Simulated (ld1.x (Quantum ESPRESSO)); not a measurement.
**Configuration tests for U (Z = 92) (ultrasoft)**

* Element: U
* Generator: ld1.x (Quantum ESPRESSO) 7.5
* Type: ultrasoft
* Functional: PBE
* Relativity: scalar-relativistic
* Frozen core: [Xe] 4f14 5d10
* Valence charge: 14
* Reference configuration: 5f3 6s2 6p6 6d1 7s1 7p1
* Partial waves: 6s (bound): rcut 2.20, rcutus 2.75 bohr; 7s (bound): rcut 2.20, rcutus 2.75 bohr; 6p (bound): rcut 2.60, rcutus 3.25 bohr; 7p (bound): rcut 2.60, rcutus 3.25 bohr; 6d (bound): rcut 3.50, rcutus 3.95 bohr; 6d channel at 0.7 Ry: rcut 3.50, rcutus 3.95 bohr; 5f (bound): rcut 1.40, rcutus 1.60 bohr; 5f channel at 0.5 Ry: rcut 1.40, rcutus 1.60 bohr
* Local potential: all-electron potential smoothed inside 2.55 bohr (lloc = -1)
* Core correction: a·sin(br)/r model core inside 0.75 bohr
* Augmentation charge: built from norm-conserving waves at rcut, not smoothed further

Energies are relative to the spin-unpolarised reference configuration 5f3 6s2 6p6 6d1 7s1 7p1; without spin polarisation the order of configurations can differ from experiment. Not all tests gave a result: test run stopped at test 7 of 7 (negative rho).

Its overlap operator is not positive definite in a basis up to 400 Ry (lowest eigenvalue p -0.21, d -1.02), so the file is unfit for use: the generalised eigenproblem breaks down once the basis is large enough, and its test numbers describe a broken file.

| valence configuration | charge | ΔE all-electron (eV) | error AE − PS (meV) |
| --- | --- | --- | --- |
| 5f3 6s2 6p6 6d1 7s2 7p0 | 0 | -3.186 | -690 |
| 5f3 6s2 6p6 6d1 7s1 7p0 | +1 | 3.520 | +214 |
| 5f3 6s2 6p6 6d1 7s0 7p0 | +2 | 15.568 | +1820 |
| 5f3 6s2 6p6 6d0 7s2 7p0 | +1 | 2.211 | -1732 |
| 5f3 6s2 6p6 6d1 7s1.5 7p0 | +0.5 | -0.466 | -313 |
| 5f3 6s2 6p6 6d1 7s0 7p2 | 0 | 3.373 | +783 |

These tests converged, but a pseudo level misses the all-electron one widely, so the file describes the atom poorly there or has found another state: 5f3 6s2 6p6 6d1 7s2 7p0: 5f by 1.6 eV; 5f3 6s2 6p6 6d1 7s0 7p0: empty 7s by 2.0 eV (a node warning on the way); 5f3 6s2 6p6 6d0 7s2 7p0: 5f by 2.0 eV; 5f3 6s2 6p6 6d1 7s1.5 7p0: 5f by 1.3 eV.

An occupied level of the Bessel-basis test differs from the generator's by 2.14 Ry, so cutoffs and ghosts were not judged.  The potential misses its own reference levels by up to 1.3 eV, so it is not fit for use.

Timing: the calculation behind this took 3.4 s of wall time on one thread (processor not recorded).
